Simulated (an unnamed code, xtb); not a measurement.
One start relaxed at several levels (xtb for GFN2-xTB, else the unnamed code in def2-TZVP; the unnamed code runs restricted): C2H8F2Si2 (intended: SMILES F[SiH2]CC[SiH2]F), positions of Si2 and C4 exchanged.

```xyz
14

F      1.1765     2.4075    -0.8731
Si     0.5577    -0.8611    -0.4305
C     -0.5471     0.0548    -0.9672
C     -0.3451     1.8411    -0.4174
Si     0.3376    -1.2807     1.3888
F     -1.1824    -1.9687     1.6335
H     -0.4931     1.9435     1.0413
H     -1.3820     2.6624    -1.0591
H     -0.5084     0.0462    -2.0769
H     -1.5475    -0.3166    -0.6592
H      0.5319    -1.8176    -0.9938
H      1.5570    -0.4018    -0.5863
H      0.4683    -0.0683     2.2092
H      1.3764    -2.2405     1.7904
```
Charge 0, spin multiplicity 1.

Bonds are judged by distance (1.2 times the sum of covalent radii, 1.32 for bridging hydrogen, 1.5 where pieces are held stiffly; atoms across a flat four-ring of two O, N, S or halogen bridges, and doubly bridged s-block atoms, are not joined).

| level | first stationary point | lowering from it (kcal/mol) | final structure | point group | C–C bonds (Å) | C–F bonds (Å) | C–Si bonds (Å) | lowest mode (cm⁻¹) | rough cost (core-s, shared machine) |
|---|---|---|---|---|---|---|---|---|---|
| GFN2-xTB | minimum | 0.0 | FCC[SiH2][SiH2]F | C1 | 1.516 | 1.380 | 1.918 | 24 | - |
| PBE | minimum | 0.0 | FCC[SiH2][SiH2]F | C1 | 1.517 | 1.410 | 1.906 | 21 | 400 |
| PBE0 | minimum | 0.0 | FCC[SiH2][SiH2]F | C1 | 1.510 | 1.388 | 1.893 | 21 | 900 |

GFN2-xTB: Another start of this set ends 45.9 kcal/mol lower at this level (the intended structure, SMILES F[SiH2]CC[SiH2]F; C2).
PBE: Another start of this set ends 45.2 kcal/mol lower at this level (the intended structure, SMILES F[SiH2]CC[SiH2]F; C2).
PBE0: Another start of this set ends 47.4 kcal/mol lower at this level (the intended structure, SMILES F[SiH2]CC[SiH2]F; C2).
